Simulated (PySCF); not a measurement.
Job file and geometry (Å, from GFN2-xTB) of an NMR shielding run on `CCCBCOC`, C₅H₁₃BO, GIAO PBE0/pcSseg-1 NMR shielding, non-relativistic, gas phase (PySCF 2.14.0, density-fitted response routines); density fitting, a coarse starting grid and PySCF grid level 2 are the driver's defaults:

```
$ OMP_NUM_THREADS=1 python probes_run.py task.json out

{"job": {"kind": "nmr", "xc": "PBE0", "basis": "pcSseg-1"}, "charge": 0, "multiplicity": 1}
C     -3.565088    -0.089286    -0.194850
C     -2.199174     0.585994    -0.239365
C     -1.057625    -0.437215    -0.261920
B      0.393762     0.152294    -0.406394
C      1.601969    -0.637274     0.233908
O      2.875495    -0.155153    -0.163723
C      3.934925    -0.843046     0.442201
H     -4.360914     0.651847    -0.171702
H     -3.652534    -0.712741     0.692824
H     -3.709221    -0.720044    -1.069846
H     -2.087292     1.227698     0.636923
H     -2.134529     1.222155    -1.123625
H     -1.208554    -1.079703    -1.138694
H     -1.161984    -1.099069     0.602065
H      0.592270     1.146501    -0.986225
H      1.517210    -0.563166     1.334830
H      1.539811    -1.718258     0.017284
H      3.910985    -1.914174     0.197015
H      3.909301    -0.737489     1.535670
H      4.856040    -0.406616     0.060587
```

Q: Write the output of this run.

A: 
```
coarse grid: 15664 points
cycle   1  E = -297.8650477469  dE =  4.932e-01  |g| = 6.163e-01  |ddm| = 3.632e+00
cycle   2  E = -297.8071346822  dE =  5.791e-02  |g| = 8.422e-01  |ddm| = 1.346e+00
cycle   3  E = -297.9482167082  dE = -1.411e-01  |g| = 9.796e-02  |ddm| = 8.376e-01
cycle   4  E = -297.9498202897  dE = -1.604e-03  |g| = 3.367e-02  |ddm| = 8.212e-02
cycle   5  E = -297.9500729725  dE = -2.527e-04  |g| = 6.348e-03  |ddm| = 3.015e-02
cycle   6  E = -297.9500816567  dE = -8.684e-06  |g| = 1.864e-03  |ddm| = 6.916e-03
final grid: 148296 points
cycle   7  E = -298.0012315117  dE = -4.021e-05  |g| = 1.259e-02  |ddm| = 2.918e-02
cycle   8  E = -298.0012078806  dE =  2.363e-05  |g| = 1.696e-02  |ddm| = 1.974e-02
cycle   9  E = -298.0012649088  dE = -5.703e-05  |g| = 1.599e-03  |ddm| = 1.176e-02
cycle  10  E = -298.0012654456  dE = -5.368e-07  |g| = 1.511e-04  |ddm| = 1.491e-03
cycle  11  E = -298.0012654494  dE = -3.867e-09  |g| = 7.212e-05  |ddm| = 1.879e-04
cycle  12  E = -298.0012654507  dE = -1.315e-09  |g| = 1.598e-05  |ddm| = 7.486e-05
cycle  13  E = -298.0012654508  dE = -5.662e-11  |g| = 3.594e-06  |ddm| = 1.328e-05
converged SCF energy = -298.0012654508

GIAO shielding tensors (ppm)
atom      isotropic    diamagn.    paramagn.     s11        s22        s33       span
  0 C      166.445     244.796     -78.351    152.850    159.879    186.608     33.758
  1 C      162.166     246.061     -83.895    148.847    167.012    170.639     21.793
  2 C      152.316     256.153    -103.837    126.956    154.841    175.152     48.196
  3 B       10.047     190.254    -180.206    -52.979    -29.682    112.804    165.783
  4 C      104.927     254.627    -149.700     75.468     81.123    158.189     82.720
  5 O      319.096     396.624     -77.528    292.769    317.476    347.041     54.272
  6 C      123.140     241.936    -118.796     92.743     94.549    182.128     89.385
  7 H       30.363      26.472       3.890     25.776     27.684     37.627     11.851
  8 H       30.803      28.856       1.947     26.921     29.134     36.354      9.432
  9 H       30.784      28.396       2.388     27.290     28.809     36.252      8.962
 10 H       30.367      32.053      -1.686     25.724     29.669     35.708      9.984
 11 H       29.902      31.433      -1.531     25.201     28.717     35.787     10.587
 12 H       30.940      33.836      -2.896     26.401     30.819     35.600      9.199
 13 H       30.308      35.754      -5.446     26.322     30.090     34.513      8.192
 14 H       23.757      31.665      -7.908     16.569     26.379     28.324     11.755
 15 H       28.103      34.247      -6.144     24.172     27.048     33.088      8.916
 16 H       27.926      34.188      -6.262     24.182     26.282     33.314      9.132
 17 H       28.508      27.896       0.613     25.272     26.207     34.047      8.775
 18 H       28.484      28.152       0.332     25.156     26.276     34.021      8.865
 19 H       27.799      26.993       0.806     23.830     25.545     34.021     10.191
```

Size and cost of the density-fitted run: 184 basis functions, 48 s wall time on 1 thread of an Arm Neoverse N1, shared host; peak memory 0.83 GiB.
